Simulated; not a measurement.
Species: Tb2+. Configuration: [Kr] 4d10 4f9 5s1.75 5p6 5f0.25 (fractional occupations, a model configuration).

Method: Dirac Kohn-Sham, PBE, spin-unpolarised, spherical densities, finite nucleus; open shells are shared between the two j in proportion to 2j + 1; Fermi nuclear charge, rms radius 5.06 fm; computed with a radial shooting solver on a logarithmic mesh with Libxc functionals.

Energy parts (eV):
| part | energy |
|---|---|
| total | -318829.31 |
| kinetic | 348630.62 |
| electron-nucleus | -783814.34 |
| Hartree | 123342.84 |
| exchange-correlation | -6988.42 |

Orbitals (lengths in bohr, moments of r in powers of bohr; <r^-3> diverges for s and p1/2; r(90%) holds 90 % of the orbital's charge):
orbital      occ.  eigenvalue (eV)      <r>   <r^-3>  r(90%)
1s1/2           2        -51812.07  0.02151        -  0.0389
2s1/2           2        -8598.162  0.09096        -   0.142
2p1/2           2        -8172.246  0.07589        -   0.125
2p3/2           4        -7425.655  0.08284    10440   0.134
3s1/2           2        -1919.506   0.2389        -   0.351
3p1/2           2        -1734.176   0.2286        -   0.344
3p3/2           4        -1580.043   0.2418     2231   0.362
3d3/2           4        -1260.606   0.2141    376.1   0.334
3d5/2           6        -1226.977   0.2182    332.9   0.339
4s1/2           2        -393.1693   0.5415        -   0.778
4p1/2           2        -320.5413   0.5529        -   0.805
4p3/2           4        -286.2582   0.5830    496.8   0.849
4d3/2           4        -166.6431   0.6179    71.09   0.929
4d5/2           6        -160.4533   0.6286    61.99   0.946
5s1/2        1.75         -63.6836    1.322        -    1.91
5p1/2           2         -44.0408    1.483        -    2.17
5p3/2           4         -39.5556    1.580    64.00    2.32
4f5/2     3.85714         -19.6978   0.8753    8.516    1.53
4f7/2     5.14286         -18.9045   0.8914    8.166    1.56
6s1/2           0         -15.4740    3.393        -    4.87
5d3/2           0         -15.3903    2.380    4.085    3.68
5d5/2           0         -15.0443    2.431    3.506    3.75
5f5/2    0.107143          -5.0363    6.811  0.06959    9.90
5f7/2    0.142857          -5.0300    6.826  0.07265    9.91

The highest occupied level is 5f7/2 at -5.030 eV. The configuration is held as typed, so some empty levels lie below it. The electron density at the nucleus is 6.866e+05 e/bohr^3. Summed over all electrons, <r^2> = 50.80 bohr^2, which gives a Langevin (diamagnetic) susceptibility term of -40.2 x 10^-6 cm^3/mol. The density falls to 0.001 e/bohr^3 at r = 3.43 bohr.

Cost: the calculation behind this needed 0.22 s of wall time on one thread (processor not recorded).
